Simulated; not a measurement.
Species: Yb IV. Configuration: [Xe] 4f13.

Method: Dirac Kohn-Sham, PBEsol, spin-unpolarised, spherical densities, point nucleus; open shells fill j = l - 1/2 first; computed with a radial shooting solver on a logarithmic mesh with Libxc functionals.

Energy parts (hartree):
total: -14069.9391
kinetic: 15633.5822
electron-nucleus: -34867.1766
Hartree: 5452.8406
exchange-correlation: -289.1853

Orbitals (lengths in bohr, moments of r in powers of bohr; <r^-3> diverges for s and p1/2; r(90%) holds 90 % of the orbital's charge):
\begin{tabular}{lrrrr}
orbital & occ. & eigenvalue (hartree) & r(90%) & <r^-3> \\ \hline
1s1/2 & 2 & -2248.262 & 0.0357 & - \\
2s1/2 & 2 & -381.7198 & 0.129 & - \\
2p1/2 & 2 & -364.1453 & 0.114 & - \\
2p3/2 & 4 & -325.6890 & 0.124 & 13460 \\
3s1/2 & 2 & -87.00577 & 0.318 & - \\
3p1/2 & 2 & -79.25489 & 0.310 & - \\
3p3/2 & 4 & -71.09428 & 0.329 & 2973 \\
3d3/2 & 4 & -57.90515 & 0.302 & 509.1 \\
3d5/2 & 6 & -56.12198 & 0.307 & 441.2 \\
4s1/2 & 2 & -18.11070 & 0.701 & - \\
4p1/2 & 2 & -14.97561 & 0.721 & - \\
4p3/2 & 4 & -13.12140 & 0.768 & 675.4 \\
4d3/2 & 4 & -7.96553 & 0.831 & 99.67 \\
4d5/2 & 6 & -7.62722 & 0.848 & 84.70 \\
4f5/2 & 6 & -1.34992 & 1.24 & 13.38 \\
4f7/2 & 7 & -1.29857 & 1.27 & 12.75 \\
5s1/2 & 2 & -3.14831 & 1.71 & - \\
5p1/2 & 2 & -2.27429 & 1.93 & - \\
5p3/2 & 4 & -2.02861 & 2.08 & 88.05 \\
5d3/2 & 0 & -0.93103 & 3.07 & 6.400 \\
5d5/2 & 0 & -0.90984 & 3.13 & 5.380 \\
6s1/2 & 0 & -0.88273 & 4.11 & - \\
6p1/2 & 0 & -0.68343 & 4.78 & - \\
6p3/2 & 0 & -0.64387 & 5.03 & 14.69 \\
\end{tabular}

The highest occupied level is 4f7/2 at -35.336 eV. For comparison, the ionisation energy in NIST's Atomic Spectra Database is 43.61 eV (semi-empirical). In exact Kohn-Sham theory the highest level is minus the ionisation energy, but local and semilocal functionals leave it too shallow, through self-interaction and a potential that decays too fast; potentials with the right tail come closer. The density falls to 0.001 e/bohr^3 at r = 3.08 bohr.

Beside tabulated values, note that spin-unpolarised runs miss the spin-polarisation part of the exchange energy of open shells.

The calculation behind this took 0.24 s of wall time on one thread (processor not recorded).
